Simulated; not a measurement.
Reactions of AlBH7NSi (`[BH2][Al]([NH2])[SiH3]`).

Calculated with an electronic-structure code (gas phase, PBE0-D4/def2-TZVP geometries, no zero-point term in ΔE). CBS: MP2 limit from def2 TZ/QZ plus the TZ coupled-cluster correction, frozen cores. This one scheme is used for every species. DFT in def2-TZVPP. B3LYP here is the variant with VWN-RPA as its local correlation; programs differ in this. For Sc outer-core shells are correlated without core-valence functions, which leaves a few kJ/mol of doubt a bond. Scalar relativity is left out up to krypton. Each species was taken in one conformer, which may not be the lowest.

```csv
reaction,CCSD(T)/CBS(def2) (kJ/mol)
`[BH2][Al]([NH2])[SiH3]` + `CO[Si](C)(O)F` → `C[O][Al]([NH2])[SiH3]` + `B[Si](C)(O)F`,-9
`[BH2][Al]([NH2])[SiH3]` + CH₄ → `[BH2][Al]([CH3])[NH2]` + SiH₄,?
`[BH2][Al]([NH2])[SiH3]` + `OCF` → `BOCF` + `[NH2][AlH][SiH3]`,-167
`[BH2][Al]([NH2])[SiH3]` + `O[Si](O)(F)F` → `[NH2][Al]([OH])[SiH3]` + `B[Si](O)(F)F`,-28
`[BH2][Al]([NH2])[SiH3]` + H₂ → `[NH2][AlH][SiH3]` + BH₃,-45
`[BH2][Al]([NH2])[SiH3]` + `BNCC` → `BN(B)CC` + `[NH2][AlH][SiH3]`,?
`[BH2][Al]([NH2])[SiH3]` + `CS[SiH2][SiH3]` → `[SiH3][SiH2]S[SiH3]` + `[BH2][Al]([CH3])[NH2]`,?
`[BH2][Al]([NH2])[SiH3]` + `O[SiH3]` → `[NH2][Al]([SiH3])[SiH2]O` + BH₃,-19
`[BH2][Al]([NH2])[SiH3]` + H–F → `[NH2][Al]([F])[SiH3]` + BH₃,-215
`[BH2][Al]([NH2])[SiH3]` + `C[O][Sc]([NH2])[NH2]` → `[NH2][Sc]([NH2])[O][SiH3]` + `[BH2][Al]([CH3])[NH2]`,-200
```

Question: Fill in the missing values. (Best estimate.)

Answer: the program gave: `[BH2][Al]([NH2])[SiH3]` + CH₄ → `[BH2][Al]([CH3])[NH2]` + SiH₄: +14.5 kJ/mol; `[BH2][Al]([NH2])[SiH3]` + `BNCC` → `BN(B)CC` + `[NH2][AlH][SiH3]`: -132.3 kJ/mol; `[BH2][Al]([NH2])[SiH3]` + `CS[SiH2][SiH3]` → `[SiH3][SiH2]S[SiH3]` + `[BH2][Al]([CH3])[NH2]`: -108.0 kJ/mol.

Largest T1 diagnostic: 0.015, for `C[O][Sc]([NH2])[NH2]`.

Wall times of runs on species here (2 to 14 atoms): PBE0-D4/def2-TZVPP single point (25 runs), 0.05 to 7.5 s each on 2 to 4 threads, plus one NVIDIA H100 GPU for one of the runs; PBE0-D4/def2-TZVP vibrational analysis (22 runs), 0.15 s to 4 min each on 2 to 4 threads. They ran on various AMD EPYC, Arm Neoverse and Intel Xeon processors (where recorded). Some hosts and some GPUs were shared, and the program was a development build.
